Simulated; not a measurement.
Consider the redistribution: `O[SiH2][CH2][GeH2][OH]` + `NB(F)Cl` → `O[SiH2]B(F)Cl` + `N[CH2][GeH2][OH]`.

Calculated with an electronic-structure code (gas phase, PBE0-D4/def2-TZVP geometries, no zero-point term in ΔE). CCSD(T)/CBS adds triple-zeta CCSD(T) − MP2 to the extrapolated MP2 energy (def2 sets, frozen cores). DFT in def2-TZVPP. For Ge outer-core shells are correlated without core-valence functions, which leaves a few kJ/mol of doubt a bond. Scalar relativity is left out up to krypton. One conformer a species, not always the lowest.

| species | B2PLYP energy (Eh) |
| --- | --- |
| `O[SiH2][CH2][GeH2][OH]` | -2559.41633 |
| `NB(F)Cl` | -640.85030 |
| `O[SiH2]B(F)Cl` | -951.28510 |
| `N[CH2][GeH2][OH]` | -2248.88036 |

Problem. Work out ΔE.

Solution. ΔE = (-951.28510) + (-2248.88036) − (-2559.41633) − (-640.85030) = 0.10117 Eh = +63.5 kcal/mol. CCSD(T)/CBS gives +63.6 kcal/mol.

Largest T1 diagnostic among the species: 0.013.

The D4 term adds +1.5 kcal/mol with B3LYP and +0.8 kcal/mol with PBE0; it sums over pairs of atoms, weighted by their polarisabilities, and B3LYP, whose exchange is more repulsive, gets the larger term. From PBE to PBE0 (25 % exact exchange), in def2-TZVPP and without D4, ΔE moves by +2.5 kcal/mol.

B3LYP here is the variant with VWN-RPA as its local correlation; programs differ in this.

Wall times of runs on species here (6 to 13 atoms): PBE0-D4/def2-TZVPP single point (4 runs), 2.6 to 4.3 s each on 2 to 4 threads, plus one NVIDIA H100 GPU for one of the runs; PBE0-D4/def2-TZVP vibrational analysis (3 runs), 89 s to 2.8 min each on 2 to 4 threads. They ran on AMD EPYC 7R13 or Arm Neoverse V1 (where recorded). Some hosts and some GPUs were shared with other jobs. The program was a development build.
